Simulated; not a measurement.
Neutral rutherfordium, configuration [Rn] 5f14 6d2 7s2 (the NIST ground configuration).

All-electron calculation, scalar-relativistic Kohn-Sham, LDA (Slater exchange, Perdew-Zunger correlation), spin-polarised, spherical densities, finite nucleus; open shells are filled with parallel spins first (spin-orbit coupling, left out, can overturn this in heavy ions); Fermi nuclear charge, rms radius 5.95 fm (estimated from 0.836 A^(1/3) + 0.57 fm). Program: a radial shooting solver on a logarithmic mesh with Libxc functionals.

Energy parts (hartree):
| part | energy |
|---|---|
| total | -38442.6999 |
| kinetic | 48060.3438 |
| electron-nucleus | -99960.2220 |
| Hartree | 14031.8111 |
| exchange-correlation | -574.6328 |

Orbitals (lengths in bohr, moments of r in powers of bohr; <r^-3> diverges for s and p1/2; r(90%) holds 90 % of the orbital's charge):
\begin{tabular}{lrrrrrr}
orbital & occ. & eigenvalue (hartree) & r(90%) & <r> & <r^-3> & <1/r> \\ \hline
1s down & 1 & -5789.210 & 0.0212 & 0.01125 & - & 156.1 \\
1s up & 1 & -5789.210 & 0.0212 & 0.01125 & - & 156.1 \\
2s up & 1 & -1137.677 & 0.0742 & 0.04715 & - & 36.89 \\
2s down & 1 & -1137.676 & 0.0742 & 0.04715 & - & 36.89 \\
2p up & 3 & -896.9430 & 0.0752 & 0.04577 & 81600 & 28.35 \\
2p down & 3 & -896.9422 & 0.0752 & 0.04577 & 81600 & 28.35 \\
3s up & 1 & -298.1147 & 0.180 & 0.1222 & - & 13.39 \\
3s down & 1 & -298.1145 & 0.180 & 0.1222 & - & 13.39 \\
3p up & 3 & -233.0625 & 0.194 & 0.1295 & 20790 & 11.04 \\
3p down & 3 & -233.0623 & 0.194 & 0.1295 & 20790 & 11.04 \\
3d up & 5 & -187.0333 & 0.184 & 0.1187 & 2028 & 10.07 \\
3d down & 5 & -187.0328 & 0.184 & 0.1187 & 2028 & 10.07 \\
4s up & 1 & -81.20050 & 0.374 & 0.2617 & - & 5.873 \\
4s down & 1 & -81.19985 & 0.374 & 0.2617 & - & 5.873 \\
4p up & 3 & -60.06699 & 0.415 & 0.2878 & 5826 & 4.961 \\
4p down & 3 & -60.06634 & 0.415 & 0.2878 & 5826 & 4.961 \\
4d up & 5 & -42.53601 & 0.438 & 0.2971 & 529.6 & 4.465 \\
4d down & 5 & -42.53527 & 0.438 & 0.2971 & 529.6 & 4.465 \\
4f up & 7 & -25.25849 & 0.436 & 0.2851 & 123.3 & 4.123 \\
4f down & 7 & -25.25782 & 0.436 & 0.2851 & 123.3 & 4.123 \\
5s up & 1 & -19.24629 & 0.739 & 0.5249 & - & 2.749 \\
5s down & 1 & -19.24493 & 0.739 & 0.5249 & - & 2.749 \\
5p up & 3 & -12.35544 & 0.851 & 0.5995 & 1567 & 2.306 \\
5p down & 3 & -12.35424 & 0.851 & 0.5995 & 1566 & 2.306 \\
5d up & 5 & -6.22094 & 0.997 & 0.6880 & 121.0 & 1.945 \\
5d down & 5 & -6.21954 & 0.997 & 0.6879 & 121.0 & 1.945 \\
6s up & 1 & -2.84444 & 1.62 & 1.142 & - & 1.171 \\
6s down & 1 & -2.83443 & 1.62 & 1.140 & - & 1.174 \\
6p up & 3 & -1.24102 & 2.12 & 1.464 & 239.3 & 0.8860 \\
6p down & 3 & -1.22100 & 2.11 & 1.457 & 242.4 & 0.8904 \\
5f up & 7 & -0.64405 & 1.49 & 0.9448 & 16.33 & 1.404 \\
5f down & 7 & -0.63811 & 1.48 & 0.9405 & 16.43 & 1.409 \\
7s up & 1 & -0.23167 & 4.77 & 3.235 & - & 0.3874 \\
7s down & 1 & -0.20422 & 4.91 & 3.311 & - & 0.3790 \\
6d up & 2 & -0.09661 & 4.50 & 2.771 & 5.842 & 0.4743 \\
6d down & 0 & -0.06831 & 4.80 & 2.892 & 5.633 & 0.4627 \\
7p up & 0 & -0.05098 & 7.89 & 5.195 & 13.00 & 0.2396 \\
7p down & 0 & -0.03836 & 8.55 & 5.566 & 10.52 & 0.2237 \\
\end{tabular}

The highest occupied level is 6d up at -2.629 eV. Summed over all electrons, <r^2> = 87.36 bohr^2, which gives a Langevin (diamagnetic) susceptibility term of -69.2 x 10^-6 cm^3/mol. The density falls to 0.001 e/bohr^3 at r = 4.96 bohr. Spin moment in Bohr magnetons: 2. For comparison, the ionisation energy in NIST's Atomic Spectra Database is 6.02 eV (theoretical). In exact Kohn-Sham theory the highest level is minus the ionisation energy, but local and semilocal functionals leave it too shallow, through self-interaction and a potential that decays too fast; potentials with the right tail come closer. The spin density at the nucleus is 0.84 e/bohr^3 (1s -0.09, 2s -0.99, 3s 0.38, 4s 0.30, 5s 0.38, 6s -27.54, 7s 28.40).

Time and hardware: the calculation behind this took 0.5 s (wall time) on one thread (processor not recorded).
